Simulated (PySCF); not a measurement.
Peak assignment

Molfile (atoms numbered from 1):
```
C7H13FSi
     RDKit          3D

 22 22  0  0  0  0  0  0  0  0999 V2000
    0.4263   -1.7915   -0.0951 C   0  0  0  0  0  0  0  0  0  0  0  0
    0.0567   -0.3352    0.0046 C   0  0  0  0  0  0  0  0  0  0  0  0
   -1.2242    0.0439    0.1229 C   0  0  0  0  0  0  0  0  0  0  0  0
   -1.9075    1.8075    0.1493 Si  0  0  0  0  0  4  0  0  0  0  0  0
   -2.2928   -1.0080    0.2113 C   0  0  0  0  0  0  0  0  0  0  0  0
   -3.4707   -0.4802    0.6912 F   0  0  0  0  0  0  0  0  0  0  0  0
    1.1553    0.6523   -0.0032 C   0  0  0  0  0  0  0  0  0  0  0  0
    2.3267    0.5447   -0.9475 C   0  0  0  0  0  0  0  0  0  0  0  0
    2.5327    0.3266    0.5149 C   0  0  0  0  0  0  0  0  0  0  0  0
    1.4531   -1.9249   -0.4199 H   0  0  0  0  0  0  0  0  0  0  0  0
    0.3129   -2.2772    0.8756 H   0  0  0  0  0  0  0  0  0  0  0  0
   -0.2231   -2.3056   -0.8022 H   0  0  0  0  0  0  0  0  0  0  0  0
   -1.0229    2.7227   -0.5797 H   0  0  0  0  0  0  0  0  0  0  0  0
   -3.1961    1.8189   -0.5384 H   0  0  0  0  0  0  0  0  0  0  0  0
   -2.0479    2.2486    1.5380 H   0  0  0  0  0  0  0  0  0  0  0  0
   -2.5294   -1.4342   -0.7732 H   0  0  0  0  0  0  0  0  0  0  0  0
   -2.0253   -1.8174    0.9007 H   0  0  0  0  0  0  0  0  0  0  0  0
    0.8184    1.6586    0.2021 H   0  0  0  0  0  0  0  0  0  0  0  0
    2.6955    1.4565   -1.3915 H   0  0  0  0  0  0  0  0  0  0  0  0
    2.3759   -0.3049   -1.6114 H   0  0  0  0  0  0  0  0  0  0  0  0
    3.0414    1.0907    1.0829 H   0  0  0  0  0  0  0  0  0  0  0  0
    2.7347   -0.6725    0.8677 H   0  0  0  0  0  0  0  0  0  0  0  0
  1  2  1  0
  2  3  2  0
  3  4  1  0
  3  5  1  0
  5  6  1  0
  2  7  1  0
  7  8  1  0
  8  9  1  0
  9  7  1  0
  1 10  1  0
  1 11  1  0
  1 12  1  0
  4 13  1  0
  4 14  1  0
  4 15  1  0
  5 16  1  0
  5 17  1  0
  7 18  1  0
  8 19  1  0
  8 20  1  0
  9 21  1  0
  9 22  1  0
M  END
```

- GIAO PBE0/pcSseg-1 shieldings
- geometry from GFN2-xTB
- run in PySCF
- relativity neglected, fast rotation and ring inversion assumed for equivalent nuclei, one computed conformer, no solvent

Scale: TMS for 13C (186.93 ppm), 1H (31.72 ppm) (reference shieldings calculated alike).

Task: Assign these signals to the numbered atoms. 13C{1H} NMR (computed): δ 154.9, 132.9, 88.8, 22.3, 13.7, 6.6.

Result: 
| δ (ppm) | atoms | environment | reason |
| --- | --- | --- | --- |
| 154.9 | C2 | fully substituted alkene carbon | an sp2 carbon of a C=C bond |
| 132.9 | C3 | fully substituted alkene carbon | – |
| 88.8 | C5 | allylic sp3 CH2 bonded to F | the inductive effect lowers its shielding |
| 22.3 | C7 | three-membered-ring carbon | carbons of three-membered rings are unusually shielded |
| 13.7 | C1 | allylic methyl carbon | aliphatic region, no heteroatom directly attached |
| 6.6 | C8/C9 | three-membered-ring carbon | carbons of three-membered rings are unusually shielded |

Task: Assign these signals to the numbered atoms. 1H NMR (300 MHz, computed): δ 5.38 (m, 2H), 4.31 (s, 3H), 1.86 (m, 1H), 1.12 (s, 3H), 0.70 (m, 2H), 0.53 (m, 2H).

Result: 
5.38 → H16/H17, hydrogen on an allylic sp3 CH2 bonded to F: its carbon carries F, hence the downfield position
4.31 → H13/H14/H15, hydrogen on a silicon bonded to C
1.86 → H18, hydrogen on a three-membered-ring carbon
1.12 → H10/H11/H12, hydrogen on an allylic methyl carbon
0.70 → H19/H21, hydrogen on a three-membered-ring carbon: cyclopropane-type protons are shielded by the ring
0.53 → H20/H22, hydrogen on a three-membered-ring carbon

Splittings by 19F in the carbon and heteronuclear signals aren't shown, as no couplings were computed. Shifts are as computed. Against solution values, carbons near 30 ppm lie about +3 ppm off and those near 130 ppm about +5 ppm. Of 1309 compounds with measured shifts, 239 miss one by over three times the rms of a fit or turn the order of signals round; such compounds aren't used in these exercises. Multiplicities follow the n + 1 count of equivalent neighbours, as no J values were calculated; m marks all less simple cases, F and P coupling included.

Run time: the PBE0/pcSseg-1 NMR shielding run behind this (22 atoms in its input) took 1.8 min on one thread of Arm Neoverse N1, with a peak memory of 0.99 GiB. The host was shared with other jobs.
